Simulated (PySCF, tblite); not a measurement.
Isomers of C6H15ClOSi, one GFN2-xTB conformer each. Single-point energies are computed at PBE0/pcSseg-1 (PySCF, gas phase, no added dispersion term), electronic only.

```tsv
SMILES	GFN2-xTB relative energy (kJ/mol)
CO[C@@H](C)[Si@H](Cl)C(C)C	2.1
CCC[Si@@H](Cl)[C@@H](C)OC	0.0
```

Conformers: `[CH3:1][O:2][C@@H:3]([CH3:4])[Si@H:5]([Cl:6])[CH:7]([CH3:8])[CH3:9]` with C1–O2–C3–C4 70°, O2–C3–Si5–Cl6 171°, C3–Si5–C7–C8 44°; `[CH3:1][CH2:2][CH2:3][Si@@H:4]([Cl:5])[C@@H:6]([CH3:7])[O:8][CH3:9]` with C1–C2–C3–Si4 68°, C2–C3–Si4–Cl5 57°, C3–Si4–C6–C7 -58°, Si4–C6–O8–C9 166°.

**Question.** What does PBE0/pcSseg-1 give for the same structures?

**Answer.** 
```
                    SMILES  PBE0/pcSseg-1 E (Eh)  PBE0/pcSseg-1 (kJ/mol)  GFN2-xTB (kJ/mol)  point group
 CCC[Si@@H](Cl)[C@@H](C)OC           -1061.91787                     0.0                0.0           C1
CO[C@@H](C)[Si@H](Cl)C(C)C           -1061.91702                     2.2                2.1           C1
```

Both levels put the same isomer lowest. Neighbours about 10 kJ/mol apart or less (CCC[Si@@H](Cl)[C@@H](C)OC and CO[C@@H](C)[Si@H](Cl)C(C)C) can change places with a better method, another conformer or zero-point energy.

**Question.** Which frontier levels, dipoles and rotational constants go with these structures?

**Answer.** 
```csv
SMILES,"HOMO (eV, PBE0/pcSseg-1)",LUMO (eV),dipole (D),"A, B, C (MHz)"
CCC[Si@@H](Cl)[C@@H](C)OC,-7.47,0.92,1.94,"1409, 694.6, 540.8"
CO[C@@H](C)[Si@H](Cl)C(C)C,-7.49,0.84,2.10,"1182, 943.1, 619.6"
```

**Question.** What happens when harmonic zero-point energies from GFN2-xTB frequencies are added?

**Answer.** 
```tsv
SMILES	ZPE (kJ/mol)	electronic (kJ/mol)	with ZPE (kJ/mol)
CCC[Si@@H](Cl)[C@@H](C)OC	523.2	0.0	0.0
CO[C@@H](C)[Si@H](Cl)C(C)C	522.8	2.2	1.9
```

The zero-point energies span 0.4 kJ/mol. The order is unchanged.

**Question.** As an exercise, what shares would exp(−E/RT) give at 1000 K from these electronic energies alone (no entropy, no degeneracies)?

**Answer.** RT = 8.314 kJ/mol: CCC[Si@@H](Cl)[C@@H](C)OC 56.7 %, CO[C@@H](C)[Si@H](Cl)C(C)C 43.3 %.

Wall-clock times with 24 atoms in the input: PBE0/pcSseg-1 NMR shielding in PySCF (2 runs), 61 s each. They ran on one thread of Arm Neoverse V2. The times give a sense of scale. The hosts were shared, so the times are rough.
